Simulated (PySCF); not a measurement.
C7H7N.
SMILES with atom numbers: `[CH2:1]=[CH:2][c:3]1[cH:4][cH:5][cH:6][cH:7][n:8]1` (hydrogens: H9, H10 on C1; H11 on C2; H12 on C4; H13 on C5; H14 on C6; H15 on C7)

A linear-response calculation (PySCF, def2-SVPD basis, gas phase, vertical, core orbitals frozen in the response) gave these numbers; the functional is withheld.

Orbital energies (eV): HOMO-3 -10.24, HOMO-2 -9.55, HOMO-1 -8.87, HOMO -8.01, LUMO -0.33, LUMO+1 0.43, LUMO+2 1.45.

```
state  E (eV)       f  main configurations (H = HOMO, L = LUMO)
   S1    4.70  0.0021                               H-1→L (94%)
   S2    4.91   0.236                    H→L (76%), H→L+1 (14%)
   S3    5.31  0.0009                             H-1→L+1 (94%)
   S4    5.54   0.243       H→L+1 (57%), H-2→L (21%), H→L (19%)
   S5    6.54   0.096                  H-2→L (55%), H→L+1 (25%)
   S6    6.78   0.011                               H→L+2 (89%)
```

Triplets (Tamm–Dancoff): T1 3.25 eV, H→L (83%); T2 4.11 eV, H-1→L (79%), H-1→L+1 (16%); T3 4.30 eV, H→L+1 (68%), H-2→L+1 (17%); T4 4.71 eV, H-3→L (42%), H→L+5 (18%), H-2→L+1 (14%).

Vertical ionisation energy by ΔSCF with the same functional: 8.70 eV. Mean static polarisability: 91.3 au.

Question: Name the functional.
A. PBE0
B. CAM-B3LYP
C. PBE
D. HF

Answer: B. CAM-B3LYP is range-separated, 19% exact exchange at short range and 65% at long range (ω = 0.33 bohr⁻¹). In this run −ε(HOMO) = 8.01 eV differs from the ΔSCF value by -0.68 eV, and S1 differs from the orbital gap of 7.68 eV by -2.98 eV. The ratio −ε(HOMO)/IP is 0.92. Small neutral molecules mostly give 0.85 to 0.93 with CAM-B3LYP, 0.5 to 0.7 with PBE, 0.7 to 0.83 with PBE0; with Hartree–Fock the ratio is 1 or more (Koopmans' value less the relaxation energy is the ΔSCF value).

Method: TDDFT CAM-B3LYP/def2-SVPD, vertical, gas phase, core orbitals frozen in the response (PySCF). The structure is a single PBE0-D3(BJ)/def2-SVP conformer in the gas phase; no vibrational or solvent corrections.

The values belong to the conformer `[CH2:1]=[CH:2][c:3]1[cH:4][cH:5][cH:6][cH:7][n:8]1`: C1–C2–C3–C4 180°.

Cost: the TDDFT CAM-B3LYP/def2-SVPD run behind this (15 atoms in its input) took 2.7 min (wall time) on one thread (processor not recorded).
